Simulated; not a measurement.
One change: `B[SiH2]B(C)[SiH3]` becomes `CB([SiH3])Cl`.

PBE0-D4/def2-TZVP geometries, multiplicity 1. Each molecule was computed in one conformer, which needn't be the lowest.

| property | `B[SiH2]B(C)[SiH3]` |
| --- | --- |
| size of the dipole moment (ωB97M-V/def2-TZVPP) / D | 1.19 |
| HOMO–LUMO gap (ωB97M-V/def2-TZVPP) / eV | 8.32 |
| size of the dipole moment (PBE/def2-TZVPP) / D | 1.23 |
| LUMO energy (B3LYP/def2-TZVPP) / eV | -3.02 |
| HOMO–LUMO gap (B3LYP/def2-TZVPP) / eV | 4.04 |
| LUMO energy (ωB97M-V/def2-TZVPP) / eV | -0.95 |

(1) Give the same properties after the change, and the shifts. (Estimate.)

Results:

(1) The calculation gave: 
```tsv
property	`CB([SiH3])Cl`	shift
size of the dipole moment (ωB97M-V/def2-TZVPP) / D	1.33	0.14
HOMO–LUMO gap (ωB97M-V/def2-TZVPP) / eV	10.23	1.91
size of the dipole moment (PBE/def2-TZVPP) / D	1.29	0.06
LUMO energy (B3LYP/def2-TZVPP) / eV	-1.94	1.08
HOMO–LUMO gap (B3LYP/def2-TZVPP) / eV	5.69	1.65
LUMO energy (ωB97M-V/def2-TZVPP) / eV	0.25	1.20
```

With PBE0 the HOMO falls by 0.59 eV and the LUMO rises by 1.09 eV, so the gap widens by about 1.68 eV. PBE moves the HOMO by -0.38 eV and ωB97M-V by -0.71 eV. Dipoles are sizes alone; their direction can turn.

B3LYP here is the variant with VWN-RPA as its local correlation; programs differ in this.

Positive LUMOs are unbound, so they and the gaps depend on the basis.

Wall-clock times of runs on species here (10 to 15 atoms): PBE0-D4/def2-TZVPP single point (2 runs), 1.8 to 6.5 s each on 2 to 4 threads; B97M-V/def2-TZVPP single point, 13 s on 2 threads; PBE0-D4/def2-TZVP relaxation (2 runs), 15 s to 4.2 min each on 2 to 4 threads; PBE0-D4/def2-TZVP vibrational analysis, 7.9 min on 2 threads. The processor was AMD EPYC 9R45 (where recorded). Some hosts were shared, so the times are rough. The program was a development build.
